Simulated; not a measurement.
`CN[SiH](N)N` + `CC(F)C=N` → `N=C[SiH](N)N` + `CNC(C)F`  (formal exchange of groups at the Si–N bond)

Computed with an electronic-structure code on PBE0-D4/def2-TZVP structures; ΔE is electronic, products minus reactants. CCSD(T)/CBS adds triple-zeta CCSD(T) − MP2 to the extrapolated MP2 energy (def2 sets, frozen cores). DFT in def2-TZVPP. B3LYP here is the variant with VWN-RPA as its local correlation; programs differ in this. One conformer a species, not always the lowest.

| level | ΔE (kcal/mol) | difference from CCSD(T)/CBS |
| --- | --- | --- |
| PBE-D4 | 15.9 | -1.7 |
| r2SCAN-D4 | 17.4 | -0.2 |
| PBE0-D4 | 17.1 | -0.5 |
| B3LYP-D4 | 17.1 | -0.5 |
| ωB97X-V | 16.9 | -0.7 |
| ωB97M-V | 17.3 | -0.3 |
| B2PLYP | 17.5 | -0.1 |
| PBE | 15.8 | -1.8 |
| r2SCAN | 17.4 | -0.2 |
| PBE0 | 16.9 | -0.7 |
| B3LYP | 16.8 | -0.8 |
| HF/def2-TZVPP | 18.6 | 1.0 |
| MP2/def2-TZVPP | 18.5 | 0.9 |
| SCS-MP2/def2-TZVPP | 18.2 | 0.6 |
| CCSD/def2-TZVPP | 18.1 | 0.5 |
| CCSD(T)/def2-TZVPP | 17.8 | 0.2 |
| HF/def2-QZVPP | 18.6 | 1.0 |
| MP2/def2-QZVPP | 18.5 | 0.9 |
| SCS-MP2/def2-QZVPP | 18.1 | 0.5 |
| HF/CBS(def2) | 18.6 | 1.0 |
| MP2/CBS(def2) | 18.4 | 0.8 |
| CCSD/CBS(def2) | 17.9 | 0.3 |
| CCSD(T)/CBS | 17.6 | 0 |

Largest T1 diagnostic among the species: 0.011.

From PBE to PBE0 (25 % exact exchange), in def2-TZVPP and without D4, ΔE moves by +1.2 kcal/mol.

CCSD(T)/CBS has its own doubt, a few kJ/mol and more with outer-core shells, so smaller differences from it don't rank the levels.

Wall-clock times of runs on species here (11 to 14 atoms): PBE-D4/def2-TZVPP single point (4 runs), 2.3 to 3 s each; r2SCAN-D4/def2-TZVPP single point (4 runs), 4.6 to 5.5 s each; wB97M-V/def2-TZVPP single point (4 runs), 10 to 14 s each; CCSD(T)/def2-TZVPP single point (4 runs), 2.6 to 4.9 min each. They ran on 4 threads of Arm Neoverse V1. The hosts were shared, and the program was a development build.
